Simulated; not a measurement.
C4H7, charge +1, singlet, at a GFN2-xTB geometry (a state made from the parent by changing its charge). Base run: BLYP/aug-cc-pVDZ.

The input:
Input:
```yaml
crystal:
  periodic: [false, false, false]
  atoms:
    - {symbol: C, position_ang: [-0.35806310, 1.28673292, -0.48156512]}
    - {symbol: C, position_ang: [0.03663746, 0.04105626, -0.01463764]}
    - {symbol: C, position_ang: [1.40039509, -0.20939341, 0.03557924]}
    - {symbol: C, position_ang: [-0.95295165, -0.98253007, 0.41091022]}
    - {symbol: H, position_ang: [-1.40587553, 1.55645384, -0.54321955]}
    - {symbol: H, position_ang: [0.35990748, 2.03330127, -0.79657886]}
    - {symbol: H, position_ang: [1.78267455, -1.15788271, 0.39497854]}
    - {symbol: H, position_ang: [2.12981515, 0.52745213, -0.27606699]}
    - {symbol: H, position_ang: [-1.89859786, -0.53107179, 0.69665079]}
    - {symbol: H, position_ang: [-1.14874285, -1.66645226, -0.41638385]}
    - {symbol: H, position_ang: [-0.57528782, -1.57699481, 1.23889987]}
basis:
  gaussian:
    orbitals: aug-cc-pVDZ
hamiltonian:
  xc: blyp
total_charge: 1
```

The base run was repeated with changes; each row names its change, and settings that it needs were set with it.

```csv
change,ΔE vs base (mEh)
base,0.000
fitting.mean_field = def2-universal-JKFIT,___
"final_grid = 10, 20, 41",0.000
forces = on,0.000
"point_charge = charge:1.0 position_ang:1.0468, 1.2779, 5.0174",92.589
lower_state_search = full,0.000
lower_state_search = light,0.000
accuracy = high,0.001
lower_state_search = off,0.000
"final_grid = 4, 8, 17",-0.041
"final_grid = 6, 12, 29",0.002
```

Fill in the missing entries.


- fitting.mean_field = def2-universal-JKFIT, ΔE vs base (mEh): -0.093
